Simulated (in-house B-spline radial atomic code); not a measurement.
Orbital energies and mean radii along the 42-electron series, configuration [Kr] 4d6. The effective charge is n√(-2ε), a non-relativistic measure. Computed with a radial B-spline atomic code at the basis-set limit: Dirac-Hartree-Fock, average of the configuration, finite nuclei.

| ion | Z | energy of 3d5/2 (Eh) | mean radius of 3d5/2 (bohr) | energy of 4p1/2 (Eh) | mean radius of 4p1/2 (bohr) | energy of 3p3/2 (Eh) | mean radius of 3p3/2 (bohr) | energy of 3d3/2 (Eh) | mean radius of 3d3/2 (bohr) | effective charge of 3d5/2 |
| --- | --- | --- | --- | --- | --- | --- | --- | --- | --- | --- |
| Hf30+ | 72 | -103.22 | 0.18885 | -53.263 | 0.4344 | -119.71 | 0.21016 | -105.3 | 0.18462 | 43.103 |
| Ta31+ | 73 | -108.11 | 0.18547 | -56.152 | 0.42478 | -125.04 | 0.2065 | -110.34 | 0.1812 | 44.113 |
| W32+ | 74 | -113.11 | 0.18221 | -59.122 | 0.41554 | -130.5 | 0.20296 | -115.5 | 0.17789 | 45.123 |
| Re33+ | 75 | ? | ? | ? | ? | ? | ? | ? | ? | ? |
| Os34+ | 76 | -123.45 | 0.17601 | -65.305 | 0.39807 | -141.77 | 0.19619 | -126.17 | 0.17161 | 47.14 |
| Ir35+ | 77 | ? | ? | ? | ? | ? | ? | ? | ? | ? |
| Pt36+ | 78 | -134.24 | 0.17021 | -71.82 | 0.38184 | -153.51 | 0.18984 | -137.31 | 0.16573 | 49.155 |
| Au37+ | 79 | -139.79 | 0.16746 | -75.205 | 0.37414 | -159.57 | 0.1868 | -143.07 | 0.16292 | 50.162 |
| Hg38+ | 80 | -145.46 | 0.16478 | -78.674 | 0.3667 | -165.75 | 0.18386 | -148.94 | 0.16021 | 51.169 |
| Tl39+ | 81 | -151.24 | 0.16219 | -82.231 | 0.3595 | -172.05 | 0.18099 | -154.93 | 0.15757 | 52.175 |
| Pb40+ | 82 | -157.13 | 0.15968 | -85.875 | 0.35254 | -178.47 | 0.17821 | -161.04 | 0.15502 | 53.181 |
| Bi41+ | 83 | -163.12 | 0.15725 | -89.609 | 0.34579 | -185.01 | 0.1755 | -167.28 | 0.15254 | 54.187 |
| Po42+ | 84 | -169.23 | 0.15489 | -93.432 | 0.33926 | -191.68 | 0.17287 | -173.63 | 0.15013 | 55.192 |
| At43+ | 85 | -175.45 | 0.15259 | -97.347 | 0.33292 | -198.46 | 0.17031 | -180.11 | 0.14779 | 56.197 |
| Rn44+ | 86 | -181.78 | 0.15036 | -101.35 | 0.32676 | -205.37 | 0.16782 | -186.7 | 0.14551 | 57.202 |
| Fr45+ | 87 | -188.22 | 0.1482 | -105.46 | 0.32078 | -212.41 | 0.1654 | -193.42 | 0.1433 | 58.207 |
| Ra46+ | 88 | ? | ? | ? | ? | ? | ? | ? | ? | ? |
| Ac47+ | 89 | -201.43 | 0.14404 | -113.95 | 0.30933 | -226.85 | 0.16073 | -207.23 | 0.13905 | 60.215 |
| Th48+ | 90 | -208.21 | 0.14205 | -118.34 | 0.30384 | -234.26 | 0.15848 | -214.32 | 0.13701 | 61.218 |

Fill in the row of Re33+.

energy of 3d5/2 (Eh): -118.23; mean radius of 3d5/2 (bohr): 0.17906; energy of 4p1/2 (Eh): -62.173; mean radius of 4p1/2 (bohr): 0.40664; energy of 3p3/2 (Eh): -136.07; mean radius of 3p3/2 (bohr): 0.19952; energy of 3d3/2 (Eh): -120.77; mean radius of 3d3/2 (bohr): 0.1747; effective charge of 3d5/2: 46.131.

Fill in the row of Ir35+.

energy of 3d5/2 (Eh): -128.79; mean radius of 3d5/2 (bohr): 0.17306; energy of 4p1/2 (Eh): -68.521; mean radius of 4p1/2 (bohr): 0.38981; energy of 3p3/2 (Eh): -147.58; mean radius of 3p3/2 (bohr): 0.19297; energy of 3d3/2 (Eh): -131.68; mean radius of 3d3/2 (bohr): 0.16862; effective charge of 3d5/2: 48.148.

Fill in the row of Ra46+.

energy of 3d5/2 (Eh): -194.77; mean radius of 3d5/2 (bohr): 0.14609; energy of 4p1/2 (Eh): -109.65; mean radius of 4p1/2 (bohr): 0.31498; energy of 3p3/2 (Eh): -219.57; mean radius of 3p3/2 (bohr): 0.16303; energy of 3d3/2 (Eh): -200.26; mean radius of 3d3/2 (bohr): 0.14115; effective charge of 3d5/2: 59.211.

How does the screening of 3d5/2 change?

Z less the effective charge goes from 28.90 at Z = 72 to 28.78 at Z = 90; as the effective charge is taken from the energy by the non-relativistic formula, relativistic binding enters this too.

Cost: 19 timed runs behind this needed 0.33 to 1.8 s of wall time each (median 0.7 s), on one thread (processor not recorded).
